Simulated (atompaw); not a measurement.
**Building the PAW (atompaw) potential for cobalt (PBE, scalar-relativistic).**

Co (Z = 27), PAW, made with atompaw 4.2.0.5 (PBE, scalar-relativistic). Core [Ne], reference 3s2 3p6 3d7 4s2 4p0. Waves: 3s (bound): rc 1.25 bohr; 4s (bound): rc 1.85 bohr; 3p (bound): rc 1.40 bohr; 4p (bound, empty): rc 1.45 bohr; 3d (bound): rc 1.85 bohr; 3d channel at -0.2 Ry: rc 1.85 bohr. Local part: troulliermartins scheme with l = 3 at -0.5 Ry, radius 1.45 bohr. Core correction: smooth core density matched at 0.95 bohr. Augmentation charge: besselshape compensation charge, radius 1.50 bohr; PAW radius 1.85 bohr; waves and projectors: modrrkj vanderbiltortho.

All-electron outer shells of the reference configuration (PBE, scalar-relativistic, ld1.x):

```csv
shell,level (eV),outermost node (bohr),outermost maximum (bohr)
2s,-899.00,0.08,0.21
2p,-769.94,–,0.17
3s,-102.40,0.31,0.66
3p,-65.64,0.28,0.68
3d,-8.20,–,0.66
4s,-5.47,0.96,2.32
4p,-1.28,1.05,3.25
```

Problem. Does the generator finish with these settings?

Solution. No. atompaw 4.2.0.5 stopped with "atompaw: The overlap operator has at least one negative eigenvalue!": the overlap operator built from these waves and projectors is not positive definite.

Time and hardware: the atompaw run behind this lasted 6.5 s of wall time on one thread (processor not recorded).
